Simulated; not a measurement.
Values are calculated unless marked as measured or tabulated.
Species: Nd. Configuration: [Xe] 4f4 6s2. Level of theory: scalar-relativistic Kohn-Sham, SOGGA, spin-unpolarised, spherical densities, point nucleus (a radial shooting solver on a logarithmic mesh with Libxc functionals).

Unscreened Slater integrals over Kohn-Sham orbitals (hartree). Empty in this configuration: 5d.

| integral | value |
|---|---|
| F0(4f,4f) | 0.85438 |
| F2(4f,4f) | 0.38564 |
| F4(4f,4f) | 0.23830 |
| F6(4f,4f) | 0.17045 |
| F0(4f,6s) | 0.26326 |
| G3(4f,6s) | 0.011865 |
| F0(4f,5p) | 0.60250 |
| F2(4f,5p) | 0.22399 |
| G2(4f,5p) | 0.13691 |
| G4(4f,5p) | 0.10119 |
| F0(4f,5s) | 0.67573 |
| G3(4f,5s) | 0.14948 |
| F0(4f,5d) | 0.36868 |
| F2(4f,5d) | 0.090080 |
| F4(4f,5d) | 0.045125 |
| G1(4f,5d) | 0.057811 |
| G3(4f,5d) | 0.040323 |
| G5(4f,5d) | 0.029273 |
| F0(6s,6s) | 0.20354 |
| F0(6s,5p) | 0.25538 |
| G1(6s,5p) | 0.017358 |
| F0(6s,5s) | 0.25885 |
| G0(6s,5s) | 0.0091247 |
| F0(6s,5d) | 0.22676 |
| G2(6s,5d) | 0.080804 |
| F0(5p,5p) | 0.52159 |
| F2(5p,5p) | 0.28015 |
| F0(5p,5s) | 0.56009 |
| G1(5p,5s) | 0.37298 |
| F0(5p,5d) | 0.34957 |
| F2(5p,5d) | 0.14666 |
| G1(5p,5d) | 0.15978 |
| G3(5p,5d) | 0.097079 |
| F0(5s,5s) | 0.61088 |
| F0(5s,5d) | 0.36015 |
| G2(5s,5d) | 0.093481 |
| F0(5d,5d) | 0.27708 |
| F2(5d,5d) | 0.13335 |
| F4(5d,5d) | 0.084773 |

Derived for the open shells (J is the average intra-shell exchange parameter used in DFT+U). 4f: F4/F2 = 0.618, F6/F2 = 0.442, J = (286 F2 + 195 F4 + 250 F6)/6435 = 0.03098 hartree.

Cost: the run behind this took 0.23 s of wall time on one thread (processor not recorded).
